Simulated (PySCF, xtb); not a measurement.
In(H)(F)2(OH2) (F2H3InO), SMILES O.[F][InH][F] (of its parts, which are bonded in the computed structure), neutral, multiplicity 1.

Harmonic wavenumbers (cm⁻¹) from xtb with GFN2-xTB at its own minimum, in rising order: 97, 131, 151, 223, 239, 307, 339, 341, 377, 488, 582, 1440, 1756, 3425, 3459.

Question: What does PBE0-D3(BJ)/def2-SVP run with PySCF give at its own minimum? (The exact figures need the calculation; the answer reports its results.)

Answer: 64, 151, 161, 307, 411, 431, 441, 580, 584, 722, 725, 1645, 1915, 3687, 3761. Paired by order, the mean absolute difference is 153 cm⁻¹ and the zero-point energies are 19.1 and 22.3 kcal/mol.
